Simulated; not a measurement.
Po0.375+, 83.625 electrons, occupied as [Hg] 6p(up 3, down 0.625) (fractional occupations, a model configuration). Method: scalar-relativistic Kohn-Sham, PBE, spin-polarised, spherical densities, point nucleus; computed with a radial shooting solver on a logarithmic mesh with Libxc functionals.

Unscreened Slater integrals over Kohn-Sham orbitals (cm^-1). They are taken over the spin-up orbitals.

| integral | value |
|---|---|
| F0(6p,6p) | 72956 |
| F2(6p,6p) | 39271 |
| F0(6p,6s) | 81859 |
| G1(6p,6s) | 49325 |
| F0(6p,5d) | 90829 |
| F2(6p,5d) | 27256 |
| G1(6p,5d) | 9817.7 |
| G3(6p,5d) | 8418.5 |
| F0(6s,6s) | 96480 |
| F0(6s,5d) | 114790 |
| G2(6s,5d) | 22649 |
| F0(5d,5d) | 168200 |
| F2(5d,5d) | 88194 |
| F4(5d,5d) | 59124 |

Derived for the open shells (J is the average intra-shell exchange parameter used in DFT+U). 6p: J = F2/5 = 7854 cm^-1.

Run time: the run behind this needed 0.58 s of wall time on one thread (processor not recorded).
